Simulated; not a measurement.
Caution: the restricted solution is unstable towards spin-unrestricted or complex orbitals, so a lower solution exists and this singlet may not be the ground state.  The multiplicity was assumed; other spin states weren't computed.

B3LYP has the VWN-RPA correlation part, as in Gaussian. 

**Cr2(HCO2)4 (charge 0, multiplicity 1)**

Level of theory: the program with B3LYP-D3(BJ)/def2-TZVP // r2SCAN-D4/def2-SVP.

* **HOMO**: -6.33 eV
* **dipole moment**: 0.000 e·Å
* **LUMO**: -3.00 eV
* **HOMO–LUMO gap**: 3.33 eV
* **fall of the energy when the singlet is solved spin-unrestricted**: 0.824 eV
* **<S²> of the broken-symmetry singlet**: 1.38
* **total energy**: -2846.2363 Ha
* **cost**: very roughly 60 core-minutes

Bond lengths (Å): Cr1–Cr2 1.733, Cr1–O3 1.971, Cr1–O7 1.971, Cr1–O11 1.971, Cr1–O15 1.971, Cr2–O4 1.971, Cr2–O8 1.971, Cr2–O12 1.971, Cr2–O16 1.971, O3–C5 1.264, O4–C5 1.264, C5–H6 1.107, O7–C9 1.264, O8–C9 1.264, C9–H10 1.107, O11–C13 1.264, O12–C13 1.264, C13–H14 1.107, O15–C17 1.264, O16–C17 1.264, C17–H18 1.107. Bond angles (°): Cr2–Cr1–O3 97.0, Cr2–Cr1–O7 97.0, Cr2–Cr1–O11 97.0, Cr2–Cr1–O15 97.0, O3–Cr1–O7 89.2, O3–Cr1–O11 166.0, O3–Cr1–O15 89.1, O7–Cr1–O11 89.2, O7–Cr1–O15 166.0, O11–Cr1–O15 89.2, Cr1–Cr2–O4 97.0, Cr1–Cr2–O8 97.0, Cr1–Cr2–O12 97.0, Cr1–Cr2–O16 97.0, O4–Cr2–O8 89.2, O4–Cr2–O12 166.0, O4–Cr2–O16 89.1, O8–Cr2–O12 89.2, O8–Cr2–O16 166.0, O12–Cr2–O16 89.2, Cr1–O3–C5 111.9, Cr2–O4–C5 111.9, O3–C5–O4 122.2, O3–C5–H6 118.9, O4–C5–H6 118.9, Cr1–O7–C9 111.9, Cr2–O8–C9 111.9, O7–C9–O8 122.2, O7–C9–H10 118.9, O8–C9–H10 118.9, Cr1–O11–C13 111.9, Cr2–O12–C13 111.9, O11–C13–O12 122.2, O11–C13–H14 118.9, O12–C13–H14 118.9, Cr1–O15–C17 111.9, Cr2–O16–C17 111.9, O15–C17–O16 122.2, O15–C17–H18 118.9, O16–C17–H18 118.9.
Charge 0, spin multiplicity 1.
